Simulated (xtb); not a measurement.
F2La (SMILES [F][La][F]), doublet, at a GFN2-xTB geometry (such geometries of metal compounds can be far from the true shape) (the multiplicity is a formal guess).

xtb was given this input:
```
$ xtb mol.xyz --gfn 2 --chrg 0 --uhf 1 --json

# file mol.xyz
3

La     0.35119851     0.23883053     0.07480380
F     -1.58633943     0.28362235    -1.33070388
F     -0.63791783    -1.79621569     0.85694648
```

Problem. Give the total energy at the level GFN2-xTB (xtb).

Solution. -10.778581 Ha

Problem. Estimate the dipole moment that GFN2-xTB returns for this input.

Solution. 5.34 D
